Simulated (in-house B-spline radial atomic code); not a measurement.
# Bh XVI (Bh15+): [Rn] (5f5/2)6

All numbers are computed (Dirac-Hartree-Fock, average of the jj configuration; Fermi nucleus of rms radius 5.97332 fm) with a B-spline radial code for spherical atoms, not measured.

Z_r = [3n² - l(l+1)]/(2<r>); Z_e = n√(-2ε); the last column is Slater's effective charge. Values are occupation-weighted means over j. An effective charge above Z reflects the relativistic contraction of the inner shells.

```tsv
shell	electrons	ε (eV)	<r> (bohr)	Z_r	Z_e	Slater
1s	2	-170560	0.0107	140.23	111.96	106.70
2s	2	-34380	0.04393	136.57	100.54	102.85
2p	6	-27751	0.04292	116.49	90.32	102.85
3s	2	-9431.4	0.1156	116.74	78.99	95.75
3p	6	-7600.5	0.1223	102.22	70.91	95.75
3d	10	-5971.7	0.1147	91.56	62.85	85.85
4s	2	-2904.7	0.2484	96.62	58.45	79.25
4p	6	-2292.8	0.2712	84.80	51.93	79.25
4d	10	-1686.3	0.2835	74.08	44.53	67.85
4f	14	-1162.6	0.2712	66.37	36.98	56.45
5s	2	-967.5	0.4952	75.73	42.16	49.35
5p	6	-757.02	0.5551	65.75	37.30	49.35
5d	10	-533.23	0.6278	54.95	31.30	35.85
6s	2	-384.19	0.9545	56.57	31.88	24.15
5f	6	-347.36	0.7138	44.13	25.26	27.25
6p	6	-309.99	1.085	48.84	28.64	24.15
```

The least bound orbital is 6p3/2 at -294 eV, and it is also the most diffuse (<r> = 1.131 bohr). The part-filled 5f shell lies below the filled 6p shell in orbital energy.

For the 1s electron the small component carries 18.3 % of the norm, the zero-frequency Breit interaction raises the level by 883.6 eV, self-energy by 672.7 eV, and vacuum polarisation lowers it by 215.9 eV.

The run behind this needed 1.6 s (wall time) on one thread (processor not recorded).
